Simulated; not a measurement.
An input meant for Mg4H14S4 (charge 0, singlet; atoms displaced at random, 0.08 Å in each coordinate).

```yaml
crystal:
  periodic: [false, false, false]
  atoms:
    - {symbol: Mg, position_ang: [-2.911492, -0.348177, -1.530277]}
    - {symbol: S, position_ang: [-1.888001, -1.921251, 0.760889]}
    - {symbol: Mg, position_ang: [1.792176, -0.671885, -1.206612]}
    - {symbol: S, position_ang: [-0.376567, -0.416278, -2.382727]}
    - {symbol: S, position_ang: [2.700709, 0.867681, 2.264615]}
    - {symbol: Mg, position_ang: [0.381790, -0.634270, 1.793525]}
    - {symbol: Mg, position_ang: [0.429245, 2.052330, -1.919782]}
    - {symbol: S, position_ang: [-0.596202, 1.745098, 0.791423]}
    - {symbol: H, position_ang: [-4.020116, -1.140033, -2.552149]}
    - {symbol: H, position_ang: [-2.621730, 0.540383, -0.097775]}
    - {symbol: H, position_ang: [-1.699237, -3.245295, 1.136124]}
    - {symbol: H, position_ang: [-2.706706, -1.632175, 1.645039]}
    - {symbol: H, position_ang: [1.201628, -1.472091, 0.365436]}
    - {symbol: H, position_ang: [3.216960, -1.648800, -2.133341]}
    - {symbol: H, position_ang: [-0.408566, -0.691323, -3.920860]}
    - {symbol: H, position_ang: [3.624897, 0.571055, 1.392566]}
    - {symbol: H, position_ang: [3.170112, 0.011911, 3.190227]}
    - {symbol: H, position_ang: [0.105687, -0.959202, 3.417592]}
    - {symbol: H, position_ang: [0.245479, 3.451541, -2.583665]}
    - {symbol: H, position_ang: [1.859726, 0.952212, -1.038826]}
    - {symbol: H, position_ang: [-1.618365, 2.142525, 1.371693]}
    - {symbol: H, position_ang: [0.215143, 2.468787, 1.415879]}
basis:
  gaussian: {orbitals: "6-31++G**", nuclear_model: gaussian}
magnetization: {spin_polarized: true, initial_magnetization: 8}
hamiltonian: {xc: {name: LC-wPBE}}
scf: {omitted_lower_state_checks: [starts]}
output: {forces: true}
```

```sh
$ dft run in.yaml --threads 4 --pin off --events-out ev --progress --plain --max-ram 4787MiB
```

Output, abridged:

```
Functional definition: LC-wPBE
2784 factors; their error is unknown
1082 factors; integrals over basis functions are off by at most 2.0e-5 eV
mean field evaluation 1: about -65295.4000 eV, gradient 1.8e1 eV
mean field evaluation 2: about -65298.3055 eV, gradient 1.6e1 eV
mean field evaluation 4: about -65301.1608 eV, gradient 3.0e0 eV
mean field evaluation 8: about -65302.2581 eV, gradient 7.6e-1 eV
mean field evaluation 16: about -65302.4607 eV, gradient 2.5e-1 eV
mean field -65302.55861860 eV, -2399.8247655694 hartree, gradient 1.3e-5 eV, S^2 20.029509; 0 other end points of the search recorded, 0 dependent functions left out
reference -65302.55861863 eV, -2399.8247655708 hartree; 67, 59 occupied and 201, 209 virtual orbitals, 2784 factors
Total energy: -65302.55861863 eV, -2399.8247655708 hartree
Atom 0 at    -2.911492    -0.348177    -1.530277 Å, force     0.080886     0.463803    -2.273529 eV/Å
Atom 1 at    -1.888001    -1.921251     0.760889 Å, force     2.855608    -1.466577    -1.906584 eV/Å
Atom 2 at     1.792176    -0.671885    -1.206612 Å, force     0.024440    -0.720551     1.394143 eV/Å
Atom 3 at    -0.376567    -0.416278    -2.382727 Å, force     0.106537    -0.662989     2.091891 eV/Å
Atom 4 at     2.700709     0.867681     2.264615 Å, force    -1.628197     0.269420     1.940611 eV/Å
Atom 5 at     0.381790    -0.634270     1.793525 Å, force     0.176899     1.140237    -2.587040 eV/Å
Atom 6 at     0.429245     2.052330    -1.919782 Å, force     0.004587    -1.207455     1.401419 eV/Å
Atom 7 at    -0.596202     1.745098     0.791423 Å, force     1.400181    -2.258504    -3.912341 eV/Å
Atom 8 at    -4.020116    -1.140033    -2.552149 Å, force    -0.263560    -0.489500     0.268623 eV/Å
Atom 9 at    -2.621730     0.540383    -0.097775 Å, force     0.107225     0.424888     1.715249 eV/Å
Atom 10 at    -1.699237    -3.245295     1.136124 Å, force    -0.351379     0.519551    -0.310097 eV/Å
Atom 11 at    -2.706706    -1.632175     1.645039 Å, force    -2.456996     0.635665     2.596394 eV/Å
Atom 12 at     1.201628    -1.472091     0.365436 Å, force    -0.220036    -0.132507     0.300652 eV/Å
Atom 13 at     3.216960    -1.648800    -2.133341 Å, force     0.512090    -0.703936    -1.016919 eV/Å
Atom 14 at    -0.408566    -0.691323    -3.920860 Å, force    -0.049760    -0.505293    -2.568509 eV/Å
Atom 15 at     3.624897     0.571055     1.392566 Å, force     1.053288    -0.836786    -1.687912 eV/Å
Atom 16 at     3.170112     0.011911     3.190227 Å, force     0.020628     0.220246    -0.058806 eV/Å
Atom 17 at     0.105687    -0.959202     3.417592 Å, force     0.143934    -1.139306     2.397923 eV/Å
Atom 18 at     0.245479     3.451541    -2.583665 Å, force    -0.014845     1.497344    -0.861944 eV/Å
Atom 19 at     1.859726     0.952212    -1.038826 Å, force    -0.359089     2.085151    -0.342112 eV/Å
Atom 20 at    -1.618365     2.142525     1.371693 Å, force    -3.008932     1.200220     1.813752 eV/Å
Atom 21 at     0.215143     2.468787     1.415879 Å, force     1.866490     1.666877     1.605134 eV/Å
Dipole moment:     0.424772    -1.258373     1.608298 e Å
Checks for a lower state left out: starts
```

In this input the spin is set far too high (8 unpaired electrons typed, 0 in the singlet as meant). Self-consistency was reached. The result belongs to that input, not to the species as meant.

The 6-31G sets use Cartesian d functions. LC-ωPBE has ω = 0.4 bohr⁻¹.

Run time: the run behind this (22 atoms in its input) took 81 s of wall time on 4 threads of Arm Neoverse V2. The host was shared, and the program was a development build.
